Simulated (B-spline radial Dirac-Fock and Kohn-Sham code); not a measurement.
**Ionisation of each subshell: Fm¹⁰⁺**

System: the Fm¹⁰⁺ ion, configuration [Rn] 5f4; nuclear rms radius 5.8852 fm (A = 257).

The computed values come from an atomic code on a B-spline grid: Dirac-Fock energy differences between relaxed states, corrected for Breit and QED terms. Correlation and solid-state effects are left out. Energies are counted from the vacuum level.

All terms are in eV, carry their sign (relaxation lowers the binding energy) and add up to the binding energy; ⟨r⟩ is the mean radius of the orbital in the initial state.

```csv
subshell,−ε (Koopmans),relaxation,Gaunt,retardation,self-energy,vacuum polarisation,binding energy,⟨r⟩ (bohr)
K,143217.7,-108.78,-715.28,69.80,-483.76,137.63,142117.3,0.012
L1,27994.2,-63.02,-91.27,7.36,-84.02,23.43,27786.7,0.049
L2,27058.6,-69.61,-152.51,13.37,-11.20,3.76,26842.4,0.040
L3,21207.6,-61.53,-91.83,22.98,-7.81,-0.66,21068.8,0.051
M1,7486.1,-34.13,-18.79,1.58,-19.72,5.56,?,0.129
M2,7057.7,-36.00,-31.00,2.14,-3.15,0.99,6990.7,0.121
M3,5668.1,-31.61,-18.11,4.78,-2.13,-0.21,5620.8,0.141
M4,5006.8,-35.67,-13.67,1.38,1.18,-0.24,4959.8,0.121
M5,4741.8,-34.29,-9.66,1.50,0.53,-0.22,4699.6,0.127
N1,2185.0,-14.54,-4.53,0.38,-5.40,1.54,2162.4,0.279
N2,1985.3,-14.82,-7.58,0.49,-0.74,0.26,1962.9,0.276
N3,1603.2,-12.62,-3.96,1.19,-0.48,-0.08,1587.2,0.313
N4,1289.3,-13.10,-2.39,0.19,0.38,-0.08,1274.3,0.307
N5,1221.1,-12.48,-1.40,0.24,0.22,-0.08,1207.6,0.318
N6,807.4,-13.68,-0.06,-0.12,0.36,-0.06,793.8,0.301
N7,788.7,-13.35,0.40,-0.11,0.30,-0.06,775.8,0.306
O1,661.2,-4.76,-1.07,0.08,-1.44,0.41,654.5,0.566
O2,575.6,-4.57,-1.78,0.09,-0.15,0.06,569.2,0.583
O3,475.0,-3.64,-0.83,0.29,-0.08,-0.03,470.7,0.656
O4,344.6,-3.23,-0.34,0.02,0.13,-0.03,341.2,0.708
O5,328.8,-2.99,-0.12,0.03,0.09,-0.03,325.8,0.732
"O6,7",184.7,-1.98,0.20,-0.04,0.08,-0.02,183.0,0.887
P1,230.8,-0.75,-0.27,0.02,-0.38,0.11,229.5,1.137
P2,197.3,-0.71,-0.42,0.02,-0.03,0.01,196.1,1.203
P3,171.8,-0.49,-0.19,0.07,-0.01,-0.01,171.2,1.346
```

Q: Which binding energy belongs in the row of M1?

A: 7420.6 eV, the sum of the terms in that row (to rounding).

For the deepest level, K (1s), the Breit terms make up -0.454 % of the binding energy, QED -0.244 % and orbital relaxation -0.077 %.

Spin-orbit splittings: 2p 5773.6 eV, 3p 1369.9 eV, 3d 260.2 eV, 4p 375.6 eV, 4d 66.74 eV, 4f 17.97 eV, 5p 98.54 eV, 5d 15.36 eV.
